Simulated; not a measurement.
The numbers below are computed, except where a source is named.
All-electron atom: Cm4+ in [Rn] 5f6. Level of theory: Dirac Kohn-Sham, PBEsol, spin-unpolarised, spherical densities, point nucleus; open shells are shared between the two j in proportion to 2j + 1 (a radial shooting solver on a logarithmic mesh with Libxc functionals).

Unscreened Slater integrals over Kohn-Sham orbitals (eV). Large and small components are both included.

integral          value
F0(5f7/2,5f7/2)  21.245
F2(5f7/2,5f7/2)  10.631
F4(5f7/2,5f7/2)  6.9563
F6(5f7/2,5f7/2)  5.1109
F0(5f7/2,5f5/2)  21.479
F2(5f7/2,5f5/2)  10.748
F4(5f7/2,5f5/2)  7.0350
G2(5f7/2,5f5/2)  10.734
G4(5f7/2,5f5/2)  7.0271
G6(5f7/2,5f5/2)  5.1643
F0(5f7/2,6p3/2)  16.698
F2(5f7/2,6p3/2)  7.3565
G2(5f7/2,6p3/2)  4.6174
G4(5f7/2,6p3/2)  3.4688
F0(5f7/2,6p1/2)  18.352
G4(5f7/2,6p1/2)  4.6396
F0(5f5/2,5f5/2)  21.721
F2(5f5/2,5f5/2)  10.876
F4(5f5/2,5f5/2)  7.1228
F0(5f5/2,6p3/2)  16.795
F2(5f5/2,6p3/2)  7.2914
G2(5f5/2,6p3/2)  4.4404
G4(5f5/2,6p3/2)  3.3566
F0(5f5/2,6p1/2)  18.484
G2(5f5/2,6p1/2)  6.1960
F0(6p3/2,6p3/2)  14.728
F2(6p3/2,6p3/2)  8.1155
F0(6p3/2,6p1/2)  15.628
G2(6p3/2,6p1/2)  8.0213
F0(6p1/2,6p1/2)  16.816

Run time: the calculation behind this took 0.2 s on one thread (processor not recorded).
